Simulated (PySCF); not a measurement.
Gas-phase reaction: 3 SnH₃F + C₂HF₃ = 3 SnH₂F₂ + 2 CH₂

Computed with PySCF (xtb for GFN2) and rigid-rotor harmonic-oscillator thermochemistry at 1 bar. † marks an energy on the PBE0/def2-TZVP geometry and frequencies; other levels use their own. CCSD(T) freezes the core. Open shells (unrestricted): CH₂ (multiplicity 3); the rest are closed-shell singlets. GFN2 has no spin-polarisation term. Sn: scalar-relativistic def2 core potential, no spin-orbit coupling. SnH₃F, SnH₂F₂: computed as isolated molecules; such fragments, hydroxides, amides, oligomers or adducts are transient or little studied in the gas. CCSD(T) isn't extrapolated to the basis-set limit; its ΔH°(298 K) is 341.0 kJ in def2-SVP and 319.9 kJ in def2-TZVPP. The harmonic model lacks anharmonicity and excited electronic states, which grow with temperature; levels with a mode under 35 cm⁻¹ are left out.

ΔH° and ΔS° at 298 K: CCSD(T)/def2-TZVPP† 320 kJ, 181 J/K; GFN2-xTB 791 kJ, 202 J/K; HF/def2-TZVP† 71 kJ, 181 J/K.

Problem. With the heat capacities included, give log10 K (1 bar) at 800, 1000, 1400, 1600, 2500 K from CCSD(T)/def2-TZVPP†, GFN2-xTB, HF/def2-TZVP†.

Solution. 
```json
[
 {"T (K)": "800", "CCSD(T)/def2-TZVPP†": "-11.1", "GFN2-xTB": "-40.7", "HF/def2-TZVP†": "5.2"},
 {"T (K)": "1000", "CCSD(T)/def2-TZVPP†": "-6.9", "GFN2-xTB": "-30.3", "HF/def2-TZVP†": "6.1"},
 {"T (K)": "1400", "CCSD(T)/def2-TZVPP†": "-2.1", "GFN2-xTB": "-18.5", "HF/def2-TZVP†": "7.2"},
 {"T (K)": "1600", "CCSD(T)/def2-TZVPP†": "-0.7", "GFN2-xTB": "-14.8", "HF/def2-TZVP†": "7.5"},
 {"T (K)": "2500", "CCSD(T)/def2-TZVPP†": "2.9", "GFN2-xTB": "-5.7", "HF/def2-TZVP†": "8.1"}
]
```
